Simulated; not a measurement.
Reaction (ligand exchange at a Zn–S bond): `C[S][ZnH]` + `CNC` → `C[N](C)[ZnH]` + CH₃SH

Calculated with an electronic-structure code (gas phase, PBE0-D4/def2-TZVP geometries, no zero-point term in ΔE). CCSD(T)/CBS adds triple-zeta CCSD(T) − MP2 to the extrapolated MP2 energy (def2 sets, frozen cores). This one scheme is used for every species. Functionals use def2-TZVPP. Scalar relativity is left out up to krypton.

```tsv
species	r2SCAN energy (Eh)
`C[S][ZnH]`	-2218.07450
`CNC`	-135.12872
`C[N](C)[ZnH]`	-1914.50202
CH₃SH	-438.67254
```

Problem. Work out ΔE.

Solution. ΔE = (-1914.50202) + (-438.67254) − (-2218.07450) − (-135.12872) = 0.02866 Eh = +75.2 kJ/mol. CCSD(T)/CBS gives +75.6 kJ/mol.

Largest T1 diagnostic among the species: 0.015.

From BLYP to BHLYP (50 % exact exchange), in def2-TZVPP and without D4, ΔE moves by +10.4 kJ/mol. Leaving LDA and LC-ωPBE aside and taking each functional with its dispersion term where it has one, the values, not all of them listed here, spread over 12.8 kJ/mol, from BLYP-D4 to BHLYP-D4. LDA lies −9.7 kJ/mol from PBE without D4.

Wall times of runs on species here (6 to 11 atoms): BLYP-D4/def2-TZVPP single point (4 runs), 0.3 to 2 s each; PBE0-D4/def2-TZVP vibrational analysis (4 runs), 7.5 s to 2 min each. They ran on 2 to 4 threads of Arm Neoverse V2 or Intel Xeon 6975P-C (where recorded). Some hosts were shared, and the program was a development build.
